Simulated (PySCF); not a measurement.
C3H4BrF, SMILES C1(CC1)(Br)F. Atoms are numbered in the order given.

```xyz
9

F     -1.5258     1.0419     0.0000
C     -0.2059     0.7464     0.0000
Br     0.0845    -1.1677     0.0000
C      0.7036     1.6381     0.7653
C      0.7036     1.6381    -0.7653
H      1.5557     1.1958     1.2859
H      0.2281     2.4824     1.2725
H      1.5557     1.1958    -1.2859
H      0.2281     2.4824    -1.2725
```

Coordinates come from a B3LYP-D3(BJ)/def2-SVP optimisation.

Two levels are set side by side: PBE/pcSseg-1 (PySCF) and KT2/pcSseg-1 (PySCF). GIAO shifts against CFCl3 (¹⁹F), TMS (¹H), TMS (¹³C) at the same level; non-relativistic, no solvent, atoms listed together averaged. Without spin–orbit terms, shifts of atoms bonded to Cl or Br come out too high at both levels. Differences are taken from unrounded values.

```
quantity                   PBE
----------------------  ------
δ(¹⁹F) of F1 (ppm)      -165.7
δ(¹³C) of C2 (ppm)       110.6
δ(¹³C) of C4, C5 (ppm)    23.3
```

Q: These are the PBE values. What does KT2 give? (An estimate is asked for; the answer gives what the named calculation found.)

A: 
| quantity | KT2 | PBE minus KT2 |
|---|---|---|
| δ(¹⁹F) of F1 (ppm) | -170.2 | 4.5 |
| δ(¹³C) of C2 (ppm) | 106.5 | 4.1 |
| δ(¹³C) of C4, C5 (ppm) | 22.8 | 0.5 |

Rough cost on one machine, each run with all the roots and properties that it gave: KT2 against PBE within a factor of 2.
